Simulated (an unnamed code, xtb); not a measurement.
# C3H10Si2: which of two isomers lies lower

Structure a: `[SiH3][C@@H]1C[C@H]1[SiH3]`, a singlet. Structure b: `[SiH3][C@@H]1C[C@@H]1[SiH3]`, a singlet. Both are isolated molecules in the gas phase, relaxed with PBE0-D3(BJ)/def2-SVP.

a (Å):

```xyz
15

C    -1.2737   -1.2861    0.0984
C    -0.3437   -0.4449   -0.7299
C    -0.8714    0.1044    0.5657
Si   -0.6406   -2.7857    1.0147
Si   -2.1380    1.4771    0.5729
H     0.7665   -2.5104    1.4452
H    -1.4701   -3.0671    2.2270
H    -0.6516   -4.0028    0.1452
H    -2.2955   -1.3774   -0.2928
H    -0.7299   -0.0350   -1.6687
H     0.7150   -0.7199   -0.7713
H    -0.1468    0.1361    1.3899
H    -1.4868    2.8223    0.5089
H    -2.9848    1.4235    1.8046
H    -3.0179    1.3072   -0.6262
```

b (Å):

```csv
atom,x (Å),y (Å),z (Å)
C,-0.4966,-0.6197,1.2951
C,-1.0180,0.7760,1.0904
C,-0.3407,0.0700,-0.0519
Si,-1.6311,-2.0710,1.6364
Si,-1.2546,-0.4053,-1.6167
H,-1.7803,-2.2467,3.1142
H,-2.9827,-1.8306,1.0460
H,-1.0769,-3.3377,1.0654
H,0.4381,-0.6766,1.8670
H,-2.1029,0.9209,1.0390
H,-0.4868,1.6006,1.5741
H,0.6834,0.4088,-0.2527
H,-1.1173,0.6920,-2.6237
H,-0.6971,-1.6605,-2.2094
H,-2.7071,-0.6133,-1.3334
```

Quicker runs give these differences E(b) − E(a): GFN2-xTB +0.065 eV; HF/STO-3G +0.086 eV (at GFN2-xTB geometries); r2SCAN-D4/def2-SVP +0.069 eV (at GFN2-xTB geometries).

Task: Estimate E(b) − E(a) at the level CCSD(T)/def2-SVP + ΔMP2/def2-TZVPP.

Result: Calculated at CCSD(T)/def2-SVP + ΔMP2/def2-TZVPP: E(b) − E(a) = +0.100 eV, so structure a lies lower.

How the difference moves with the method:

| level | geometry | E(b) − E(a) (eV) | departure from the last row (eV) | job, with rough time for the two |
| --- | --- | --- | --- | --- |
| GFN2-xTB | GFN2-xTB | +0.065 | −0.035 | optimisation |
| HF/STO-3G | GFN2-xTB | +0.086 | −0.014 | single point, 0.34 s |
| r2SCAN-D4/def2-SVP | GFN2-xTB | +0.069 | −0.030 | single point, 2.9 s |
| PBE0-D3(BJ)/def2-SVP | PBE0-D3(BJ)/def2-SVP | +0.071 | −0.029 | optimisation, 29 s |
| HF/def2-SVP | PBE0-D3(BJ)/def2-SVP | +0.108 | +0.009 | part of the CCSD(T) run |
| MP2/def2-SVP | PBE0-D3(BJ)/def2-SVP | +0.101 | +0.001 | part of the CCSD(T) run |
| CCSD(T)/def2-SVP | PBE0-D3(BJ)/def2-SVP | +0.093 | −0.007 | single point |
| CCSD(T)/def2-SVP + ΔMP2/def2-TZVPP | PBE0-D3(BJ)/def2-SVP | +0.100 |  | single point, 26 s |

As drawn, both hold the same kinds of bond in the same numbers.

The levels shown agree on the order. The largest departure from CCSD(T)/def2-SVP + ΔMP2/def2-TZVPP is that of GFN2-xTB, 0.035 eV. The last row adds to CCSD(T) the change of the MP2 difference between the two basis sets, here +0.007 eV.

With thermal terms from frequencies at re-optimised GFN2-xTB minima (ideal gas, soft modes damped towards free rotors, one conformer each, 298.15 K, 1 atm): on the last row, ΔE + ΔZPE = +0.096, ΔH = +0.096, ΔG = +0.081 eV.

The correlated steps freeze 13 core orbitals. Codes used: unnamed code, xtb 6.7.1; the last row on 2 threads of Intel(R) Xeon(R) 6975P-C (Granite Rapids) on a shared host.
